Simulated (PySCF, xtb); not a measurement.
Pb(H)(NMe2) (C₂H₇NPb), SMILES C[N](C)[PbH] (connectivity only; charge and spin as stated), neutral, multiplicity 1.

Harmonic wavenumbers (cm⁻¹) from GFN2-xTB (xtb) at its own minimum, in rising order: 171, 197, 198, 276, 290, 328, 480, 547, 1000, 1054, 1083, 1126, 1184, 1232, 1410, 1423, 1478, 1487, 1493, 1506, 1541, 2860, 2867, 2893, 2902, 3008, 3065.

Question: What does B3LYP-D3(BJ)/def2-SVP in PySCF give at its own minimum? (Estimate from the structure and the level; the computed values follow.)

Answer: 181, 227, 240, 277, 301, 309, 502, 570, 986, 1074, 1101, 1142, 1227, 1259, 1423, 1445, 1448, 1457, 1469, 1489, 1543, 2937, 2945, 2979, 2985, 3086, 3128. Paired by order, the mean absolute difference is 33 cm⁻¹ and the zero-point energies are 53.0 and 53.9 kcal/mol.
